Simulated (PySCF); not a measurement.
## La(CN)3 at several levels of theory

Computed with PySCF 2.14.0 (density fitting, no spin-orbit coupling) at the geometry relaxed with r2SCAN:

```xyz
7
La(CN)3 (singlet)
La    0.0000    0.0000    0.3614
C     2.4194    0.0000   -0.1823
N     3.5835    0.0000   -0.3206
C    -1.2097    2.0953   -0.1823
N    -1.7917    3.1034   -0.3206
C    -1.2097   -2.0953   -0.1823
N    -1.7917   -3.1034   -0.3206
```

```
 level                                                 basis    state  HOMO (eV)  gap (eV)  charge on La1 (e)  population of f-type functions on La1 (polarisation alone where 4f lies in the core)  dipole about the centre of mass (D)  largest force component (eV/Å)
r2SCAN     La lcecp-1-SVP with ECP46, C def2-SVP, N def2-SVP  singlet      -8.36      4.40               1.45                                                                                  0.04                                 4.86                            0.02
  BLYP                                              the same  singlet      -7.78      3.54               1.21                                                                                  0.04                                 4.65                            1.01
r2SCAN  La lcecp-1-TZVP with ECP46, C def2-TZVP, N def2-TZVP  singlet      -8.46      4.45               1.82                                                                                  0.05                                 4.90                            0.94
r2SCAN             La x2c-SVPall, C x2c-SVPall, N x2c-SVPall  singlet      -8.34      4.39               1.46                                                                                  0.11                                 4.83                            0.22
```

In the lcecp rows the 4f levels are missing from HOMO and gap, and the state counts the valence alone.

Charges are Mulliken's, which hang on the basis. The relaxation used the grid (50, 194), these runs (75, 302) or, all-electron (x2c bases, spin-free X2C Hamiltonian), (99, 590).

Question: A further run in the first row's basis gives HOMO (eV) -8.18, gap (eV) 4.40, charge on La1 (e) 1.61, population of f-type functions on La1 (polarisation alone where 4f lies in the core) 0.04, dipole about the centre of mass (D) 4.96, largest force component (eV/Å) 0.10. Which level was it?
A. B3LYP
B. M06-L
C. TPSSh

Answer: B. The others give HOMO -9.27 eV (B3LYP); -8.71 eV (TPSSh).

In the first row's basis the gap widens with exact exchange: 3.5 to 4.4 eV for BLYP, r2SCAN, M06-L (none); 4.9 to 5.4 eV for TPSSh, B3LYP (a fixed share).

No frequency check is given that shows the relaxed geometry to be a minimum.

Cost: 7 timed runs behind this (inputs of 7 atoms) took 6.4 to 41 s of wall time each (median 10 s), on 2 threads of Arm Neoverse V1. The hosts were shared, so the times are rough.
